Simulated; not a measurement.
Q: Numerical settings for neutral nobelium, [Rn] 5f14 7s2. Method: scalar-relativistic Kohn-Sham, PBE, spin-polarised, spherical densities, point nucleus; computed with a radial shooting solver on a logarithmic mesh with Libxc functionals. The defaults (mesh step 0.008 in ln r, mesh end at 40 bohr or more with all orbitals vanishing there, Anderson mixing 0.5 over 9 steps, residual threshold near 1e-9 with the energy settled to 1e-9 hartree or 1e-11 of itself, here a cap of 50 iterations) give E = -36592.493 hartree and 7s at -4.128 eV in 16 iterations. Run on one thread of a shared host, so times are rough (Arm Neoverse V2): 0.41 s of CPU time, 0.41 s wall, 16 iterations on 2728 mesh points. One setting is changed at a time: mesh step in ln r 0.003; mesh step in ln r 0.05; mesh step in ln r 0.08; mesh end (bohr) 1; mesh end (bohr) 20; residual threshold 1e-13; residual threshold 0.1; mixing 0.05; linear mixing, mixing 0.05; linear mixing, mixing 0.8; mixing history 3; iteration cap 3. Which runs fail to converge, and which converge to a wrong energy?

A: Not converged within the cap: mesh step in ln r 0.08; linear mixing, mixing 0.05; linear mixing, mixing 0.8; iteration cap 3. Settled on a wrong energy, with an occupied level pushed above zero by the early mesh end: mesh end (bohr) 1 (+470 hartree). Apart from these: no run marked as converged misses the energy by more than 1 mhartree.
